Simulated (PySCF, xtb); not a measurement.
One start, two levels: [PH3]+, start shape: T-shaped.

```xyz
4

P      0.0191    -0.2657     0.2439
H      0.4655     0.6806     1.2400
H     -0.4274    -1.2120    -0.7521
H     -0.0572     0.7971    -0.7317
```
Charge +1, spin multiplicity 2.

With GFN2-xTB as run in xtb the first stationary point (minimum) lies 23.6 kcal/mol below the start; the intended bonds are there, in a shape that is pyramidal, angles summing to 342°; point group C3v.

Problem. What does PBE0-D3(BJ)/def2-SVP, unrestricted, density fitting as run in PySCF give from the same start?

Solution. The same connectivity: the first stationary point (first-order saddle, 577i cm⁻¹; D3h, trigonal planar) lies 34.0 kcal/mol below the start; after following the imaginary mode down by a further 2.28 kcal/mol, the intended bonds are there, in a shape that is pyramidal, angles summing to 341°; point group C3v.
Bond lengths (Å): P1–H2 1.412, P1–H3 1.412, P1–H4 1.412; angles (°): H2–P1–H3 113.8, H2–P1–H4 113.8, H3–P1–H4 113.8. GFN2-xTB: The run left the plane of its flat start without a push: numerical noise or an electronic solution of lower symmetry broke it.
GFN2-xTB: This xTB method has no spin polarisation; the multiplicity only sets the occupations.
PBE0-D3(BJ): <S²> = 0.75. Bonds are judged by distance (1.2 times the sum of covalent radii, 1.32 for bridging hydrogen, 1.5 where pieces are held stiffly; atoms across a flat four-ring of two O, N, S or halogen bridges, and doubly bridged s-block atoms, are not joined).
